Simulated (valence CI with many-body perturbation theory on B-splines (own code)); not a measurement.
# At LXXX: electric-dipole lines

Computed by valence CI with perturbative core correlation (CI+MBPT): four valence electrons over a frozen Dirac-Fock core [He], radial functions for each j: 11 s, 11 p, 10 d, 8 f, 5 g, 2 h, with the one-electron correlation potential Σ1, the two-electron term Σ2, the three-electron term Σ3, Breit, model QED; selected CI, second order for the rest, scaled by the run's own slope (own B-spline code, finite nucleus).

No measured spectrum was set against this ion. As an estimate, large intervals hold to a few tenths of a per cent, small ones and those within an open d or f shell to about a per cent. Among the levels kept, up to 1100 cm⁻¹ of a level comes from second order outside the variational space, and about a tenth of that is noise between levels of different J, which matters for small intervals.

Lines 101 to 150 of 600 in falling wavelength, among levels below 170100 × 10³ cm⁻¹, chosen from the strongest by gf and those to the six lowest levels. Wavelengths and rates use the calculated energies. Electric multipoles are in the length gauge, E1 and E2 with the static RPA response of the core. Weak lines are less certain than strong ones. Lines between different terms over intervals too small for the method are left out, as are lines whose strength nearly cancels.

Levels are named by their leading jj configuration (3d3/2^4 stands for four electrons in 3d with j = 3/2), which in mixed levels can hold well under half, so a name can repeat and another be missing. Letters in brackets count levels of one name in rising energy.

```csv
λ vac (Å),Upper,Lower,A (s⁻¹),S (a.u.)
13.68,(2s^2 2p1/2 3d3/2) J=2,(2s^2 2p1/2 3p1/2) J=1,3.72e+12,2.35e-02
13.65,(2s^2 2p3/2 3d3/2) J=1,(2s^2 2p3/2 3p1/2) J=1,3.08e+12,1.16e-02
13.64,(2s 2p1/2 2p3/2 3d3/2) J=4,(2s 2p1/2 2p3/2 3p1/2) J=3,3.71e+12,4.19e-02
13.63,(2p1/2^2 2p3/2 3d3/2) J=1,(2p1/2^2 2p3/2 3p1/2) J=1,3.14e+12,1.18e-02
13.62,(2s^2 2p3/2 3d5/2) J=4,(2s 2p1/2 2p3/2 3s) J=3,2.73e+12,3.06e-02
13.61,(2s 2p1/2 2p3/2 3p3/2) J=2 [c],(2s 2p1/2 2p3/2 3s) J=2 [c],6.42e+11,3.99e-03
13.61,(2s 2p1/2 2p3/2 3d3/2) J=1 [a],(2s 2p1/2 2p3/2 3p1/2) J=1 [a],3.19e+12,1.19e-02
13.61,(2s^2 2p3/2 3p3/2) J=1,(2s^2 2p3/2 3s) J=1,4.63e+12,1.73e-02
13.60,(2s 2p1/2 2p3/2 3p3/2) J=2 [b],(2s 2p1/2 2p3/2 3s) J=2 [b],3.10e+12,1.92e-02
13.59,(2s 2p1/2 2p3/2 3d3/2) J=1 [c],(2s 2p1/2 2p3/2 3p1/2) J=1 [b],9.26e+11,3.44e-03
13.58,(2s 2p1/2 2p3/2 3d3/2) J=1 [c],(2s 2p1/2 2p3/2 3p1/2) J=0,2.52e+12,9.33e-03
13.58,(2s 2p1/2 2p3/2 3p3/2) J=2 [c],(2s 2p1/2 2p3/2 3s) J=1 [c],4.83e+12,2.98e-02
13.57,(2s 2p1/2 2p3/2 3p3/2) J=3 [c],(2s 2p1/2 2p3/2 3s) J=2 [c],4.88e+12,4.22e-02
13.56,(2s 2p1/2 2p3/2 3d3/2) J=0 [a],(2s 2p1/2 2p3/2 3p1/2) J=1 [a],3.94e+12,4.85e-03
13.55,(2s^2 2p3/2 3d3/2) J=0,(2s^2 2p3/2 3p1/2) J=1,3.82e+12,4.69e-03
13.53,(2s^2 2p3/2 3d5/2) J=3,(2s 2p1/2 2p3/2 3s) J=2 [b],1.07e+12,9.20e-03
13.53,(2p1/2^2 2p3/2 3d3/2) J=0,(2p1/2^2 2p3/2 3p1/2) J=1,3.90e+12,4.77e-03
13.53,(2p1/2^2 2p3/2 3p3/2) J=3,(2p1/2^2 2p3/2 3s) J=2,5.29e+12,4.52e-02
13.52,(2p1/2^2 2p3/2 3p3/2) J=1,(2p1/2^2 2p3/2 3s) J=2,9.29e+11,3.40e-03
13.51,(2s 2p1/2 2p3/2 3d3/2) J=3 [b],(2s 2p1/2 2p3/2 3p1/2) J=3,1.88e+12,1.60e-02
13.49,(2s 2p1/2 2p3/2 3p3/2) J=2 [a],(2s 2p1/2 2p3/2 3s) J=1 [a],2.41e+12,1.46e-02
13.46,(2s^2 2p3/2 3p3/2) J=3,(2s^2 2p3/2 3s) J=2,5.85e+12,4.93e-02
13.44,(2s^2 2p3/2 3p3/2) J=1,(2s^2 2p3/2 3s) J=2,1.01e+12,3.63e-03
13.43,(2s 2p1/2 2p3/2 3p3/2) J=3 [a],(2s 2p1/2 2p3/2 3s) J=2 [a],5.80e+12,4.85e-02
13.38,(2s 2p1/2 2p3/2 3d3/2) J=2 [b],(2s 2p1/2 2p3/2 3p1/2) J=3,9.87e+11,5.83e-03
13.37,(2s 2p1/2 2p3/2 3p3/2) J=1 [b],(2s 2p1/2 2p3/2 3s) J=2 [b],4.49e+12,1.59e-02
13.34,(2s 2p1/2 2p3/2 3p3/2) J=3 [b],(2s 2p1/2 2p3/2 3s) J=2 [b],1.17e+12,9.61e-03
13.31,(2s 2p1/2 2p3/2 3d3/2) J=2 [d],(2s 2p1/2 2p3/2 3p1/2) J=2 [c],1.03e+12,5.97e-03
13.28,(2s 2p1/2 2p3/2 3d3/2) J=1 [d],(2s 2p1/2 2p3/2 3p1/2) J=1 [b],1.07e+12,3.69e-03
13.27,(2s 2p1/2 2p3/2 3p3/2) J=4,(2s 2p1/2 2p3/2 3s) J=3,3.04e+12,3.16e-02
13.27,(2s 2p1/2 2p3/2 3p3/2) J=2 [d],(2s 2p1/2 2p3/2 3s) J=2 [c],2.38e+12,1.37e-02
13.26,(2s^2 2p1/2 3d3/2) J=1,(2s^2 2p1/2 3p1/2) J=1,1.47e+12,5.07e-03
13.24,(2s^2 2p1/2 3p3/2) J=2,(2s^2 2p1/2 3s) J=1,6.09e+12,3.49e-02
13.24,(2s 2p1/2 2p3/2 3p3/2) J=1 [a],(2s 2p1/2 2p3/2 3s) J=2 [a],1.09e+12,3.74e-03
13.23,(2s^2 2p1/2 3p3/2) J=1,(2s^2 2p1/2 3s) J=1,2.13e+12,7.30e-03
13.21,(2s 2p1/2 2p3/2 3p3/2) J=0 [a],(2s 2p1/2 2p3/2 3s) J=1 [a],5.38e+12,6.12e-03
13.21,(2s 2p1/2 2p3/2 3p3/2) J=1 [c],(2s 2p1/2 2p3/2 3s) J=1 [c],2.62e+12,8.94e-03
13.18,(2p1/2^2 2p3/2 3p3/2) J=2,(2p1/2^2 2p3/2 3s) J=1,3.03e+12,1.71e-02
13.17,(2s^2 2p1/2 3p3/2) J=1,(2s^2 2p1/2 3s) J=0,4.20e+12,1.42e-02
13.16,(2s 2p1/2 2p3/2 3p3/2) J=0 [b],(2s 2p1/2 2p3/2 3s) J=1 [b],4.69e+12,5.28e-03
13.13,(2s 2p1/2 2p3/2 3p3/2) J=2 [b],(2s 2p1/2 2p3/2 3s) J=3,1.15e+12,6.45e-03
13.13,(2s 2p1/2^2 3p3/2) J=2,(2s 2p1/2^2 3s) J=1,5.82e+12,3.25e-02
13.11,(2s 2p1/2 2p3/2 3p3/2) J=2 [d],(2s 2p1/2 2p3/2 3s) J=1 [b],3.66e+12,2.03e-02
13.08,(2s^2 2p3/2 3p3/2) J=2,(2s^2 2p3/2 3s) J=1,3.31e+12,1.82e-02
13.07,(2s 2p1/2 2p3/2 3p3/2) J=1 [c],(2s 2p1/2 2p3/2 3s) J=0,2.99e+12,9.89e-03
13.07,(2s^2 2p3/2 3d5/2) J=3,(2s 2p1/2 2p3/2 3s) J=3,1.52e+12,1.17e-02
13.06,(2s 2p1/2^2 3p3/2) J=1,(2s 2p1/2^2 3s) J=1,2.20e+12,7.26e-03
13.02,(2p1/2^2 2p3/2 3p3/2) J=2,(2p1/2^2 2p3/2 3s) J=2,3.02e+12,1.64e-02
13.00,(2s 2p1/2 2p3/2 3p3/2) J=2 [a],(2s 2p1/2 2p3/2 3s) J=2 [a],2.47e+12,1.34e-02
12.97,(2s 2p1/2 2p3/2 3p3/2) J=1 [d],(2s 2p1/2 2p3/2 3s) J=1 [b],3.98e+12,1.28e-02
```

Cost: the run behind this took 1.8 min on one thread of Arm Neoverse V1. The host was shared with other jobs, which can slow a run.
